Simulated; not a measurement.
Gas-phase electronic energies from the program, PBE0-D4/def2-TZVP geometries. CBS: MP2 limit from def2 TZ/QZ plus the TZ coupled-cluster correction, frozen cores. DFT in def2-TZVPP. One conformer a species, not always the lowest.

`NC(O)N[SiH3]` + `N=C(O)CO` → `OC/C(O)=N\[SiH3]` + `NC(N)O`  (ligand exchange at the Si–N bond)

```tsv
level	ΔE (kcal/mol)
PBE0-D4	-1.1
PBE0	-0.9
MP2/def2-TZVPP	-0.7
SCS-MP2/def2-TZVPP	-0.2
CCSD(T)/def2-TZVPP	0.0
HF/def2-QZVPP	0.0
MP2/def2-QZVPP	-1.0
SCS-MP2/def2-QZVPP	-0.4
```

Q: What does CCSD(T)/CBS give? (An estimate is asked.)

A: Computed: -0.5 kcal/mol. The listed levels differ from it by -0.6, -0.4, -0.2, 0.3, 0.5, 0.5, -0.5, 0.1 kcal/mol.

Largest T1 diagnostic among the species: 0.013.

CCSD(T)/CBS has its own doubt, a few kJ/mol and more with outer-core shells, so smaller differences from it don't rank the levels.

Wall-clock times of runs on species here: PBE0-D4/def2-TZVP vibrational analysis (2 runs), 78 s to 3.2 min each. They ran on 2 to 4 threads of AMD EPYC 9B14 (where recorded). Some shared hosts; development build.
